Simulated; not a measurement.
Method: frozen-core CCSD(T)/cc-pVTZ // PBE0-D3(BJ)/def2-TZVP.

Input:
```yaml
crystal:
  periodic: [false, false, false]
  atoms:
    - { symbol: Si, position_ang: [-2.046453, 0.431171, 0.592847] }
    - { symbol: O, position_ang: [-1.209191, -0.317154, -0.594769] }
    - { symbol: Si, position_ang: [0.286208, -0.765293, -1.099789] }
    - { symbol: Si, position_ang: [1.973442, 0.165503, 0.240023] }
    - { symbol: H, position_ang: [-1.108573, 1.166876, 1.484202] }
    - { symbol: H, position_ang: [-3.002191, 1.386933, -0.017803] }
    - { symbol: H, position_ang: [-2.790994, -0.574673, 1.391171] }
    - { symbol: H, position_ang: [0.458193, -0.3254, -2.510261] }
    - { symbol: H, position_ang: [0.382945, -2.250065, -1.064615] }
    - { symbol: H, position_ang: [1.925666, 1.652366, 0.206434] }
    - { symbol: H, position_ang: [3.296182, -0.281801, -0.276963] }
    - { symbol: H, position_ang: [1.839246, -0.281458, 1.65323] }
basis:
  gaussian: { orbitals: cc-pVTZ }
correlation:
  method: ccsd_t
```

Output:

```
Functional definition: HF
1388 factors; integrals over basis functions are off by at most 1.1e-3 eV
mean field evaluation 1: about -25750.9644 eV, gradient 3.7e1 eV
mean field evaluation 2: about -25751.2503 eV, gradient 3.8e1 eV
mean field evaluation 4: about -25754.6811 eV, gradient 4.0e0 eV
mean field evaluation 8: about -25754.7532 eV, gradient 1.4e-1 eV
mean field evaluation 16: about -25753.2742 eV, gradient 2.5e1 eV
mean field -25754.75327176 eV, -946.4697255384 hartree, gradient 6.3e-6 eV, S^2 0.000000; 0 other end points of the search recorded, 0 dependent functions left out
16 core orbitals not correlated
reference -25754.75327176 eV, -946.4697255384 hartree; 13, 13 occupied and 215, 215 virtual orbitals, 1388 factors
second order -16.69817266 eV of doubles, -0.00000000 eV of singles
cycle   1  -17.75750483 eV  change    -1.1e0 eV  update   1.0e-1
cycle   2  -18.33472599 eV  change   -5.8e-1 eV  update   3.2e-2
cycle   3  -18.43863627 eV  change   -1.0e-1 eV  update   1.5e-2
cycle   4  -18.42747966 eV  change    1.1e-2 eV  update   3.6e-3
cycle   5  -18.42686913 eV  change    6.1e-4 eV  update   1.4e-3
cycle   6  -18.42683497 eV  change    3.4e-5 eV  update   3.8e-4
cycle   7  -18.42658677 eV  change    2.5e-4 eV  update   1.4e-4
cycle   8  -18.42659237 eV  change   -5.6e-6 eV  update   4.3e-5
cycle   9  -18.42661716 eV  change   -2.5e-5 eV  update   1.7e-5
perturbative correction -0.60548159 eV, -0.0222510379 hartree
Total energy: -25773.78537050 eV, -947.1691422667 hartree
```

Cost: about 4 core-minutes (a rough figure).
